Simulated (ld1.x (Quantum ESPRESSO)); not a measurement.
## Debugging a pseudopotential input (protactinium, ld1.x (Quantum ESPRESSO) 7.5)

Command:

```bash
ld1.x < Pa.in > Pa.out
```

Input:

```
&input
   title='Pa', zed=91., rel=2, dft='PBE', iswitch=3,
   config='[Rn] 5f2 6d1 7s1.5 7p0.5', rel_dist='average',
   nld=7, rlderiv=3.65, eminld=-5.0, emaxld=5.0, deld=0.02
 /
 &inputp
   pseudotype=2, tm=.true., lloc=0,
   nlcc=.true., new_core_ps=.true., rcore=1.40,
   file_pseudopw='Pa.UPF', file_wfcaegen='ae.wfc', file_wfcncgen='nc.wfc', file_beta='beta', file_chi='chi'
 /
4
6P  2  1   6.00   0.00  1.80  1.80  0.0
8D  3  2   1.00   0.00  3.35  3.35  0.0
5F  4  3   2.00   0.00  1.95  1.95  0.0
6S  1  0   2.00   0.00  2.40  2.40  0.0
 &test
   configts(1)='5f2 6s2 6p6 6d1 7s1.5 7p0.5'
 /
```

This is an input that runs to its end, with one change: label 6D replaced by a shell that config does not hold. The unchanged file is no sound one. A Bessel basis up to 400 Ry misses an occupied level by 0.83 Ry, so cutoffs and ghosts were not judged. The potential misses its own reference levels by up to 2.3 eV, so it is not fit for use. ld1.x takes every shell without a wave as core, so the model core holds the 7p, 7s electrons as well and exchange and correlation see them twice. This cancels in the reference configuration, but the file is broken for other ones, and its errors say nothing about a proper core correction.

How does the run end?

The program refuses the input: "ld1_setup: no all electron for this ps".

```
Program LD1 v.7.5

 %%%%%%%%%%%%%%%%%%%%%%%%%%%%%%%%%%%%%%%%%%%%%%%%%%%%%%%%%%%%%%%%%%%%%%%%%%%%%%
     Error in routine ld1_setup (3):
     no all electron for this ps
 %%%%%%%%%%%%%%%%%%%%%%%%%%%%%%%%%%%%%%%%%%%%%%%%%%%%%%%%%%%%%%%%%%%%%%%%%%%%%%

     stopping ...
```
